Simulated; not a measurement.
**What each rung costs, and what it gives**

The pair of CO (SMILES [C-]#[O+], atoms 1–2) and SiH3F (SMILES [SiH3]F, atoms 3–7), both closed shells, in one local arrangement (a lower one may exist), relaxed at PBE0-D4/def2-TZVP:

C1  (-0.345, -0.319, -3.044)
O2  (0.443, 0.170, -2.409)
Si3  (0.011, 0.049, 1.112)
F4  (-1.131, -0.672, 0.252)
H5  (-0.332, -0.098, 2.546)
H6  (0.051, 1.479, 0.729)
H7  (1.304, -0.610, 0.815)
(Å)

Interaction energies are counterpoise-corrected; the time is that of the whole pair.

Basis: as named in each row; cores frozen in the correlated methods. B3LYP uses VWN-RPA correlation. Extrapolation: Hartree–Fock as exp(−7.88 √X), correlation as X^−2.97.

Times are rough, for one single point on 4 threads of a shared host (Intel Xeon Platinum 8259CL).

The estimate by CCSD(T) at an estimated basis limit (MP2 extrapolated from triple and quadruple zeta, plus CCSD(T) − MP2 in triple zeta) is -0.82 kcal/mol.

```
   method        basis  time (s)  interaction energy (kcal/mol)  method less estimate
       HF       STO-3G   under 1                          -0.21                  0.61
   PBE-D4       STO-3G   under 1                          -0.76                  0.06
    SPW92     def2-SVP   under 1                          -1.00                 -0.18
   PBE-D4     def2-SVP   under 1                          -0.93                 -0.11
 B3LYP-D4        6-31G   under 1                          -1.45                 -0.63
  PBE0-D4     def2-SVP   under 1                          -0.97                 -0.15
  CCSD(T)     def2-SVP         1                          -0.25                  0.57
   PBE-D4  def2-TZVPPD         1                          -0.97                 -0.15
revPBE-D4  def2-TZVPPD         1                          -0.80                  0.02
  BLYP-D4  def2-TZVPPD         1                          -0.76                  0.06
  PBE0-D4  def2-TZVPPD         2                          -0.97                 -0.15
  wB97M-V     def2-SVP         2                          -0.82                  0.00
 B3LYP-D4  def2-TZVPPD         2                          -0.95                 -0.13
r2SCAN-D4  def2-TZVPPD         2                          -0.92                 -0.10
 HSE06-D4  def2-TZVPPD         2                          -0.96                 -0.14
   B2PLYP  def2-TZVPPD         3                          -0.21                  0.61
  wB97X-V  def2-TZVPPD         4                          -0.95                 -0.12
   B97M-V  def2-TZVPPD         4                          -0.83                 -0.01
  wB97M-V  def2-TZVPPD         4                          -0.87                 -0.05
      MP2  def2-QZVPPD         8                          -0.63                  0.19
  CCSD(T)  def2-TZVPPD        34                          -0.71                  0.12
```

The T1 diagnostic stays at or below 0.020.
